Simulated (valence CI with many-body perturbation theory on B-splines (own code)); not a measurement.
Hyperfine factors and g values of Rf³¹⁺

Calculated by valence CI with perturbative core correlation (CI+MBPT): five valence electrons over a frozen Dirac-Fock core [Xe] 4f14, radial functions for each j: 7 s, 7 p, 8 d, 6 f, 4 g, 1 h, with the one-electron correlation potential Σ1, the two-electron term Σ2, the three-electron term Σ3, Breit, model QED; selected CI, second order for the rest (own B-spline code, finite nucleus).

No measured spectrum was set against this ion. As an estimate, large intervals hold to a few tenths of a per cent, small ones and those within an open d or f shell to about a per cent. Only levels of the ground parity were solved; by the run's estimate the other parity begins above the list, which can be wrong where configurations are misplaced.

A/g_I is the dipole constant over the nuclear g factor μ/I (μ in nuclear magnetons, uniformly magnetised nucleus), B/Q the quadrupole constant per barn. Both hold the static response of the core; the bare values leave it out. Large factors of s and p1/2 electrons are usually good to 5 to 10 %; those of open d and f shells near neutrality can be off by tens of per cent, and small factors of p3/2, d and f electrons come from cancelling terms and can be off by a factor of two or in sign, in half-filled shells by more. B is blank for J = 1/2, where it vanishes, and for nearly pure S terms. Energies count from the lowest level.

Levels are named by their leading jj configuration (3d3/2^4 stands for four electrons in 3d with j = 3/2), which in mixed levels can hold well under half, so a name can repeat and another be missing. Letters in brackets count levels of one name in rising energy.

```
                      Level  E (cm⁻¹)      g  A/g_I (MHz)  A/g_I bare  B/Q (MHz/b)  B/Q bare
      (5d3/2^4 5d5/2) J=5/2         0  1.265         5630        8400        18700     16600
(5d3/2^3 5d5/2^2) J=5/2 [a]    164570  1.339         1480        4470         5960      5110
(5d3/2^3 5d5/2^2) J=7/2 [a]    190930  1.175         7840        9610        23600     21600
(5d3/2^3 5d5/2^2) J=3/2 [a]    194320  1.144        11000       13000        17600     16000
   (5d3/2^3 5d5/2^2) J=11/2    197620  1.102        11600       13100        -3840     -4170
    (5d3/2^3 5d5/2^2) J=9/2    207180  1.137         9890       11500        21800     19800
(5d3/2^3 5d5/2^2) J=5/2 [b]    214560  1.128        10500       12100        -1600     -1320
    (5d3/2^3 5d5/2^2) J=1/2    222450  1.749       -13500       -7410                       
(5d3/2^3 5d5/2^2) J=7/2 [b]    224080  1.066        13300       14600       -26100    -23900
(5d3/2^3 5d5/2^2) J=3/2 [b]    262750  0.803        23800       23300       -24100    -22100
(5d3/2^2 5d5/2^3) J=5/2 [a]    353260  1.334          221        2800          962       884
(5d3/2^2 5d5/2^3) J=7/2 [a]    373380  1.216         6220        8290         -548      -504
   (5d3/2^2 5d5/2^3) J=11/2    377850  1.098        11400       12700          204       204
(5d3/2^2 5d5/2^3) J=9/2 [a]    380600  1.148         9210       10900        -1800     -1660
(5d3/2^2 5d5/2^3) J=1/2 [a]    387570  0.444        41100       38700                       
   (5d3/2^2 5d5/2^3) J=13/2    392050  1.074        12500       13800        -35.0     -6.34
(5d3/2^2 5d5/2^3) J=3/2 [a]    393440  1.168         8700       10600         26.7     -45.2
(5d3/2^2 5d5/2^3) J=5/2 [b]    395000  1.020        14800       15700        -1990     -1730
(5d3/2^2 5d5/2^3) J=9/2 [b]    409870  1.110        10900       12400          555       520
(5d3/2^2 5d5/2^3) J=7/2 [b]    413590  0.990        16300       17000         -673      -573
(5d3/2^2 5d5/2^3) J=5/2 [c]    416060  1.056        13200       14300         1540      1330
(5d3/2^2 5d5/2^3) J=3/2 [b]    416930  0.868        21400       21300         1640      1570
(5d3/2^2 5d5/2^3) J=1/2 [b]    430020  1.753       -16400      -10800                       
(5d3/2^2 5d5/2^3) J=7/2 [c]    432900  1.036        14400       15400          401       337
(5d3/2^2 5d5/2^3) J=9/2 [c]    451330  1.106        11100       12500         4890      4590
(5d3/2^2 5d5/2^3) J=3/2 [c]    480180  1.187         7690        9620        -4030     -3720
(5d3/2^2 5d5/2^3) J=5/2 [d]    490850  1.185         7710        9620         3690      3480
  (5d3/2 5d5/2^4) J=5/2 [a]    567310  1.254         3300        5300        -7220     -6320
  (5d3/2 5d5/2^4) J=7/2 [a]    588360  1.189         7490        9400       -25600    -23300
  (5d3/2 5d5/2^4) J=3/2 [a]    593360  1.017        13500       14000       -18200    -16600
     (5d3/2 5d5/2^4) J=11/2    595360  1.078        12100       13300         3590      3960
      (5d3/2 5d5/2^4) J=9/2    607570  1.121        10300       11700       -25300    -23000
  (5d3/2 5d5/2^4) J=5/2 [b]    616950  1.114        10600       12000         3760      3380
  (5d3/2 5d5/2^4) J=7/2 [b]    623620  1.023        14300       15100        28900     26400
      (5d3/2 5d5/2^4) J=1/2    635830  1.378        -6740       -5150                       
  (5d3/2 5d5/2^4) J=3/2 [b]    673280  0.858        22900       23000        27200     25000
            (5d5/2^5) J=5/2    799650  1.163         7640        9150       -24000    -21600
```

The calculation behind this took 5.6 min on one thread of Arm Neoverse V1. The host was shared with other jobs.
